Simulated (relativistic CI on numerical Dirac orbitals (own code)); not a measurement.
# Ac33+: computed level list

Computed by Dirac-Coulomb-Breit CI, separate exchange-only KLI orbitals for each configuration, model QED (radiative potential, 1s self-energy scaled to tabulated hydrogen-like ionisation energies), unscaled Slater integrals (own radial code, finite nucleus).

Configurations in the expansion (outside the closed core [Ar] 3d10): 4s²4p⁶4d¹⁰4f¹⁰, 4s²4p⁶4d¹⁰4f⁹5s, 4s²4p⁶4d⁹4f¹¹, 4s²4p⁶4d¹⁰4f⁸5s², 4s²4p⁶4d⁸4f¹², 4s²4p⁶4d¹⁰4f⁹5p, 4s²4p⁶4d¹⁰4f⁸5s5p, 4s²4p⁵4d¹⁰4f¹¹, 4s²4p⁶4d⁹4f¹⁰5s, 4s4p⁶4d¹⁰4f¹¹, 4s²4p⁴4d¹⁰4f¹², 4s²4p⁶4d¹⁰4f⁹6s, 4p⁶4d¹⁰4f¹², 4s4p⁶4d⁹4f¹², 4s4p⁵4d¹⁰4f¹². Levels of other configurations are missing.

```csv
No.,Configuration,Term,J,E (cm⁻¹),%,Next component (%),Landé g,jj configuration (%)
41,4s²4p⁶4d¹⁰4f¹⁰,⁵G,2,207945.1,24,24 ¹D,1.153,4f5/2^4 4f7/2^6 (89)
42,4s²4p⁶4d¹⁰4f¹⁰,³G,3,207961.4,33,24 ³F,1.023,4f5/2^4 4f7/2^6 (51)
43,4s²4p⁶4d¹⁰4f¹⁰,⁵G,4,208712.7,60,23 ³F,1.173,4f5/2^4 4f7/2^6 (92)
44,4s²4p⁶4d¹⁰4f¹⁰,⁵D,1,209204.6,46,30 ³P,1.145,4f5/2^4 4f7/2^6 (61)
45,4s²4p⁶4d¹⁰4f¹⁰,³H,5,211404.4,54,20 ³G,1.043,4f5/2^5 4f7/2^5 (81)
46,4s²4p⁶4d¹⁰4f¹⁰,³M,9,215444.6,82,18 ³L,1.024,4f5/2^4 4f7/2^6 (99)
47,4s²4p⁶4d¹⁰4f¹⁰,³G,4,215973.0,31,19 ³F,1.117,4f5/2^4 4f7/2^6 (66)
48,4s²4p⁶4d¹⁰4f¹⁰,³K,6,218229.2,48,42 ³H,1.002,4f5/2^4 4f7/2^6 (76)
49,4s²4p⁶4d¹⁰4f¹⁰,³P,0,218503.9,66,32 ⁵D,,4f5/2^4 4f7/2^6 (87)
50,4s²4p⁶4d¹⁰4f¹⁰,⁵D,3,230305.8,46,21 ³G,1.205,4f5/2^4 4f7/2^6 (86)
51,4s²4p⁶4d¹⁰4f¹⁰,³F,2,231613.2,39,18 ⁵D,0.958,4f5/2^4 4f7/2^6 (73)
52,4s²4p⁶4d¹⁰4f¹⁰,³K,7,234951.9,51,34 ³L,0.982,4f5/2^4 4f7/2^6 (65)
53,4s²4p⁶4d¹⁰4f¹⁰,³I,5,235191.0,43,29 ³H,0.987,4f5/2^4 4f7/2^6 (86)
54,4s²4p⁶4d¹⁰4f¹⁰,³K,8,237898.8,45,41 ¹L,1.053,4f5/2^4 4f7/2^6 (72)
55,4s²4p⁶4d¹⁰4f¹⁰,³F,4,243910.1,46,27 ³H,1.038,4f5/2^4 4f7/2^6 (61)
56,4s²4p⁶4d¹⁰4f¹⁰,³H,5,246379.4,47,22 ³G,1.057,4f5/2^4 4f7/2^6 (52)
57,4s²4p⁶4d¹⁰4f¹⁰,³I,6,246821.2,54,25 ³H,1.060,4f5/2^4 4f7/2^6 (77)
58,4s²4p⁶4d¹⁰4f¹⁰,³G,3,253646.3,50,33 ³F,0.928,4f5/2^4 4f7/2^6 (56)
59,4s²4p⁶4d¹⁰4f¹⁰,³P,2,256782.5,35,33 ⁵D,1.298,4f5/2^4 4f7/2^6 (85)
60,4s²4p⁶4d¹⁰4f¹⁰,³G,4,261064.6,40,24 ³H,1.033,4f5/2^4 4f7/2^6 (52)
61,4s²4p⁶4d¹⁰4f¹⁰,¹I,6,261563.2,45,23 ³I,1.017,4f5/2^5 4f7/2^5 (62)
62,4s²4p⁶4d¹⁰4f¹⁰,¹N,10,263684.9,89,11 ³M,1.006,4f5/2^4 4f7/2^6 (95)
63,4s²4p⁶4d¹⁰4f¹⁰,³H,5,268068.5,52,23 ³G,1.062,4f5/2^4 4f7/2^6 (47)
64,4s²4p⁶4d¹⁰4f¹⁰,¹L,8,268360.2,36,33 ³M,0.991,4f5/2^4 4f7/2^6 (70)
65,4s²4p⁶4d¹⁰4f¹⁰,³D,2,269361.9,35,30 ¹D,1.005,4f5/2^5 4f7/2^5 (39)
66,4s²4p⁶4d¹⁰4f¹⁰,³F,3,272095.3,51,26 ³G,1.012,4f5/2^5 4f7/2^5 (58)
67,4s²4p⁶4d¹⁰4f¹⁰,³D,1,273424.9,51,29 ⁵F,0.547,4f5/2^3 4f7/2^7 (87)
68,4s²4p⁶4d¹⁰4f¹⁰,³K,6,274955.5,54,36 ³H,0.996,4f5/2^4 4f7/2^6 (92)
69,4s²4p⁶4d¹⁰4f¹⁰,³H,4,275500.7,32,30 ³G,0.970,4f5/2^4 4f7/2^6 (63)
70,4s²4p⁶4d¹⁰4f¹⁰,³H,4,282915.3,33,19 ³F,1.006,4f5/2^4 4f7/2^6 (51)
```

Energies count from the lowest computed level. Filled j subshells are mostly left out of the jj labels.

The mean weight of the leading LS term, summed over parents, in these 30 levels is 47 %, and that of the leading jj configuration (from the same eigenvectors) 71 %, so jj coupling describes them better and the LS labels are nominal.

At this charge energies of transitions that change n are usually good to better than 1 %, and those within a shell (Δn = 0) to a few per cent. Terms inside the open d or f shell come out 10 to 20 % too wide with unscaled integrals.

LS names give the leading component of a level, which can be under half, so a name can repeat, a term be missing and a line seem to break the LS rules.

Cost: the calculation behind this took 16 s on one thread (processor not recorded).
